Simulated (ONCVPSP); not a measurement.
**Pseudopotential generation for dysprosium (Dy): ONCV, PBE, scalar-relativistic.**

ONCVPSP 4.0.1 was run on this input:

```
# ATOM AND REFERENCE CONFIGURATION
# atsym  z   nc   nv     iexc    psfile
  Dy 66.00    8    5        4      upf
#
#   n    l    f
    1    0    2.00
    2    0    2.00
    2    1    6.00
    3    0    2.00
    3    1    6.00
    3    2   10.00
    4    0    2.00
    4    1    6.00
    4    2   10.00
    4    3   10.00
    5    0    2.00
    5    1    6.00
    6    0    2.00
#
# PSEUDOPOTENTIAL AND OPTIMIZATION
# lmax
    3
#
#   l,   rc,      ep,       ncon, nbas, qcut
    0    1.75    0.00    4    7    9.00
    1    1.95    0.00    4    9    6.90
    2    0.80    0.00    4    9   21.70
    3    1.40    0.00    4    8   12.90
#
# LOCAL POTENTIAL
# lloc, lpopt,  rc(5),   dvloc0
    4    4    0.80    3.00
#
# VANDERBILT-KLEINMAN-BYLANDER PROJECTORs
# l, nproj, debl
    0    2    0.80
    1    2    2.00
    2    2    2.60
    3    2    1.20
#
# MODEL CORE CHARGE
# icmod, fcfact, rcfact
    3    5.25    1.60
#
# LOG DERIVATIVE ANALYSIS
# epsh1, epsh2, depsh
   -7.00    5.00    0.04
#
# OUTPUT GRID
# rlmax, drl
    6.00    0.01
#
# TEST CONFIGURATIONS
# ncnf
    4
# nvcnf
#   n    l    f
    5
    4    2   10.00
    4    3   10.00
    5    0    2.00
    5    1    6.00
    6    0    1.00
#
    5
    4    2   10.00
    4    3   10.00
    5    0    2.00
    5    1    6.00
    6    0    0.00
#
    5
    4    2   10.00
    4    3    9.00
    5    0    2.00
    5    1    6.00
    6    0    0.00
#
    6
    4    2   10.00
    4    3   10.00
    5    0    2.00
    5    1    6.00
    6    0    1.50
    5    2    0.50
#
```

Command:

```bash
oncvpsp.x < Dy.dat > Dy.out
```

Resulting log (shortened: citation, most of the input echo, consistency checks and plot data are left out):

```
ONCVPSP  (Optimized Norm-Conservinng Vanderbilt PSeudopotential)
scalar-relativistic version 4.0.1

sratom123: lschfb convergence ERROR n,l,iter=   4   3   4
```

The run stopped because the all-electron bound-state solver failed for one shell.

The run took about 0.07 s on one core of a shared server CPU.
